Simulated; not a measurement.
**Nudged elastic band run: CH$_{5}$AlBrCl**

Input file:

```yaml
crystal:
  periodic: [false, false, false]
  atoms:
    - { symbol: Al, position_ang: [0.027669, 0.018181, 0.063397] }
    - { symbol: Cl, position_ang: [0.132605, -0.483838, 2.166221] }
    - { symbol: C, position_ang: [1.705886, -0.025805, -0.917855] }
    - { symbol: H, position_ang: [1.949162, -1.065549, -1.197174] }
    - { symbol: H, position_ang: [1.660706, 0.558936, -1.851272] }
    - { symbol: H, position_ang: [2.544647, 0.352899, -0.31286] }
    - { symbol: H, position_ang: [-1.425583, -0.060508, -0.556746] }
    - { symbol: Br, position_ang: [-0.012567, 2.734789, 0.836369] }
    - { symbol: H, position_ang: [0.043676, 1.998095, 2.070919] }
basis:
  gaussian: { orbitals: def2-SVP }
hamiltonian:
  xc: pbe0
  dispersion: d4
neb:
  order_check: false
  images: 7
  f_tol: 0.03
  max_iterations: 60
  final_atoms:
    - { symbol: Al, position_ang: [-0.01934088, 0.57522093, -0.21656704] }
    - { symbol: Cl, position_ang: [0.23284058, -0.14215025, 2.30795655] }
    - { symbol: C, position_ang: [1.70194528, 0.01621742, -0.92954139] }
    - { symbol: H, position_ang: [1.80445047, -1.08127551, -0.94281378] }
    - { symbol: H, position_ang: [1.81284734, 0.36545014, -1.97048723] }
    - { symbol: H, position_ang: [2.54237803, 0.43435914, -0.35373418] }
    - { symbol: H, position_ang: [-1.42456984, -0.08026231, -0.52754528] }
    - { symbol: Br, position_ang: [-0.14785364, 2.7808309, 0.52993713] }
    - { symbol: H, position_ang: [0.12350366, 1.15880955, 2.40379423] }
  initial_path:
    images:
      - { positions_ang: [[0.027669, 0.018181, 0.063397], [0.132605, -0.483838, 2.166221], [1.705886, -0.025805, -0.917855], [1.949162, -1.065549, -1.197174], [1.660706, 0.558936, -1.851272], [2.544647, 0.352899, -0.31286], [-1.425583, -0.060508, -0.556746], [-0.012567, 2.734789, 0.836369], [0.043676, 1.998095, 2.070919]] }
      - { positions_ang: [[0.02032152, 0.01430662, 0.04809984], [0.09950517, -0.3598038, 2.27021319], [1.70529718, -0.02122366, -0.93439981], [1.96912718, -1.0630501, -1.18552362], [1.63758792, 0.54354949, -1.87925947], [2.52738853, 0.39714664, -0.33334731], [-1.40751056, -0.04415156, -0.61175857], [0.02312102, 2.69465907, 0.83903476], [0.05136305, 1.86576732, 2.08794]] }
      - { positions_ang: [[0.01297403, 0.01043224, 0.03280269], [0.06640533, -0.23576961, 2.37420537], [1.70470836, -0.01664233, -0.95094463], [1.98909236, -1.06055121, -1.17387324], [1.61446983, 0.52816298, -1.90724694], [2.51013006, 0.44139428, -0.35383462], [-1.38943812, -0.02779513, -0.66677115], [0.05880905, 2.65452914, 0.84170052], [0.0590501, 1.73343963, 2.104961]] }
      - { positions_ang: [[0.00562655, 0.00655786, 0.01750553], [0.0333055, -0.11173541, 2.47819756], [1.70411954, -0.01206099, -0.96748944], [2.00905754, -1.05805231, -1.16222287], [1.59135175, 0.51277647, -1.93523441], [2.49287158, 0.48564192, -0.37432193], [-1.37136569, -0.01143869, -0.72178372], [0.09449707, 2.6143992, 0.84436628], [0.06673716, 1.60111195, 2.121982]] }
      - { positions_ang: [[-0.00172093, 0.00268348, 0.00220838], [0.00020566, 0.01229878, 2.58218974], [1.70353071, -0.00747965, -0.98403425], [2.02902272, -1.05555341, -1.15057249], [1.56823366, 0.49738996, -1.96322187], [2.47561311, 0.52988956, -0.39480924], [-1.35329325, 0.00491775, -0.7767963], [0.1301851, 2.57426927, 0.84703204], [0.07442421, 1.46878427, 2.139003]] }
      - { positions_ang: [[-0.00612592, 0.14581784, -0.05248548], [0.05836439, -0.02631348, 2.51363144], [1.70313436, -0.00155538, -0.97041104], [1.97287966, -1.06198394, -1.09863281], [1.62938708, 0.464405, -1.96503821], [2.49230434, 0.50600696, -0.38454048], [-1.37111239, -0.01637727, -0.71448354], [0.06067541, 2.62590968, 0.76775831], [0.08669407, 1.39129059, 2.20520081]] }
      - { positions_ang: [[-0.01053091, 0.2889522, -0.10717933], [0.11652312, -0.06492574, 2.44507315], [1.702738, 0.00436889, -0.95678782], [1.9167366, -1.06841446, -1.04669313], [1.6905405, 0.43142005, -1.96685455], [2.50899557, 0.48212435, -0.37427171], [-1.38893154, -0.03767228, -0.65217079], [-0.00883427, 2.67755009, 0.68848459], [0.09896393, 1.31379691, 2.27139861]] }
      - { positions_ang: [[-0.01493589, 0.43208657, -0.16187319], [0.17468185, -0.10353799, 2.37651485], [1.70234164, 0.01029315, -0.94316461], [1.86059354, -1.07484499, -0.99475346], [1.75169392, 0.39843509, -1.96867089], [2.5256868, 0.45824175, -0.36400295], [-1.40675069, -0.0589673, -0.58985804], [-0.07834395, 2.72919049, 0.60921086], [0.11123379, 1.23630323, 2.33759642]] }
      - { positions_ang: [[-0.01934088, 0.57522093, -0.21656704], [0.23284058, -0.14215025, 2.30795655], [1.70194528, 0.01621742, -0.92954139], [1.80445047, -1.08127551, -0.94281378], [1.81284734, 0.36545014, -1.97048723], [2.54237803, 0.43435914, -0.35373418], [-1.42456984, -0.08026231, -0.52754528], [-0.14785364, 2.7808309, 0.52993713], [0.12350366, 1.15880955, 2.40379423]] }
```

Run as:

```bash
$ dft run input.yaml --threads 2 --pin off --max-ram 3072MiB --backend cpu --events-out ev --progress --plain --runs-dir out
```

Output, in part (warnings, iteration lines, the closing report on the highest movable image, with atoms numbered from 0):

```
NEB end point (image 0): max|allowed force component| = 2.804e-2 eV/Å (the criterion of neb.relax_end_points is 1.000e-2)
NEB end point (image 8): max|allowed force component| = 5.999e-3 eV/Å (the criterion of neb.relax_end_points is 1.000e-2)
NEB iter   1: max|band force component| = 2.038e0 eV/Å  barrier→ = 0.7596 eV  barrier← = 0.7928 eV  Δτ_max = 0.2000 Å  (222 SCF iters)
NEB iter   2: max|band force component| = 6.081e-1 eV/Å  barrier→ = 0.2658 eV  barrier← = 0.2990 eV  Δτ_max = 0.1850 Å  (189 SCF iters)
NEB iter   3: max|band force component| = 6.341e-1 eV/Å  barrier→ = 0.1417 eV  barrier← = 0.1750 eV  Δτ_max = 0.0891 Å  (189 SCF iters)
NEB iter   4: max|band force component| = 2.727e-1 eV/Å  barrier→ = 0.1147 eV  barrier← = 0.1480 eV  CI = image 4  Δτ_max = 0.0307 Å  (190 SCF iters)
NEB iter   5: max|band force component| = 1.330e-1 eV/Å  barrier→ = 0.1064 eV  barrier← = 0.1396 eV  CI = image 4  Δτ_max = 0.0499 Å  (187 SCF iters)
NEB iter   6: max|band force component| = 8.642e-2 eV/Å  barrier→ = 0.1023 eV  barrier← = 0.1355 eV  CI = image 4  Δτ_max = 0.0225 Å  (185 SCF iters)
NEB iter   7: max|band force component| = 7.472e-2 eV/Å  barrier→ = 0.1021 eV  barrier← = 0.1353 eV  CI = image 4  Δτ_max = 0.0114 Å  (183 SCF iters)
NEB iter   8: max|band force component| = 3.065e-2 eV/Å  barrier→ = 0.1021 eV  barrier← = 0.1353 eV  CI = image 4  Δτ_max = 0.0073 Å  (155 SCF iters)
NEB iter   9: max|band force component| = 1.260e-2 eV/Å  barrier→ = 0.1020 eV  barrier← = 0.1352 eV  CI = image 4  Δτ_max = 0.0000 Å  (330 SCF iters)
Total energy: -90254.76456226 eV, -3316.8014207863 hartree
Atom 0 at     0.007704     0.301319    -0.019167 Å, force     0.002780     0.005322     0.001524 eV/Å
Atom 1 at     0.174058    -0.166054     2.241055 Å, force    -0.001150     0.001170     0.002253 eV/Å
Atom 2 at     1.705369     0.005375    -0.913175 Å, force     0.002759    -0.002350     0.007038 eV/Å
Atom 3 at     1.900880    -1.072259    -1.044405 Å, force    -0.002904     0.001922    -0.001677 eV/Å
Atom 4 at     1.712478     0.464678    -1.915371 Å, force    -0.000363     0.002548    -0.002697 eV/Å
Atom 5 at     2.545017     0.430577    -0.341192 Å, force    -0.001400    -0.001016    -0.003098 eV/Å
Atom 6 at    -1.451234    -0.041881    -0.514226 Å, force     0.000615    -0.001680    -0.000144 eV/Å
Atom 7 at    -0.047555     2.675223     0.857152 Å, force     0.000603     0.000045    -0.005912 eV/Å
Atom 8 at     0.079484     1.430224     1.950329 Å, force    -0.000940    -0.005960     0.002713 eV/Å
Dipole moment:     0.137565     0.014459    -0.067278 e Å
```

The run converged. A vibrational analysis at the climbing image gives one clearly imaginary mode, 340i cm⁻¹: a first-order saddle point. The orbitals stay closed-shell, which can raise the energy where a bond breaks towards radicals; this wasn't checked here.

Final band (atoms are numbered from 1 in the order of the input):

```tsv
image	path coordinate (Å)	energy (eV)	Br8–H9 (Å)	Cl2–H9 (Å)
0	0.00	0.000	1.44	2.49
1	0.21	0.004	1.45	2.32
2	0.42	0.024	1.47	2.09
3	0.63	0.068	1.53	1.86
4	0.84	0.102	1.66	1.63
5	1.04	0.060	1.86	1.45
6	1.24	0.002	2.07	1.36
7	1.44	-0.026	2.29	1.33
8	1.64	-0.033	2.49	1.31
```

Run time: 3.4 min on 2 threads of Arm Neoverse V1 (shared host), peak memory 0.27 GiB.
